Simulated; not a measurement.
Question: Neutral berkelium: order these configurations by energy. Method: Dirac Kohn-Sham, BLYP, spin-unpolarised, spherical densities, finite nucleus; Fermi nuclear charge, rms radius of each element as measured or else 0.836 A^(1/3) + 0.57 fm; computed with a radial shooting solver on a logarithmic mesh with Libxc functionals. Sub-shells are occupied by j as written (lower j first in brackets). [Rn] 5f(5/2: 5, 7/2: 3) 6d(3/2: 1, 5/2: 0) 7s2; [Rn] 5f(5/2: 5, 7/2: 3) 7s2 7p(1/2: 1, 3/2: 0); [Rn] 5f(5/2: 6, 7/2: 2) 6d(3/2: 1, 5/2: 0) 7s2; [Rn] 5f(5/2: 6, 7/2: 2) 7s2 7p(1/2: 1, 3/2: 0); [Rn] 5f(5/2: 6, 7/2: 3) 7s2.

Answer: From the lowest, in eV above it: [Rn] 5f(5/2: 6, 7/2: 3) 7s2 0.000; [Rn] 5f(5/2: 6, 7/2: 2) 6d(3/2: 1, 5/2: 0) 7s2 2.640; [Rn] 5f(5/2: 6, 7/2: 2) 7s2 7p(1/2: 1, 3/2: 0) 3.576; [Rn] 5f(5/2: 5, 7/2: 3) 6d(3/2: 1, 5/2: 0) 7s2 4.178; [Rn] 5f(5/2: 5, 7/2: 3) 7s2 7p(1/2: 1, 3/2: 0) 5.123.

Run times: 5 timed runs behind this took 0.28 to 5.5 s of wall time each (median 0.29 s), on one thread (processor not recorded).
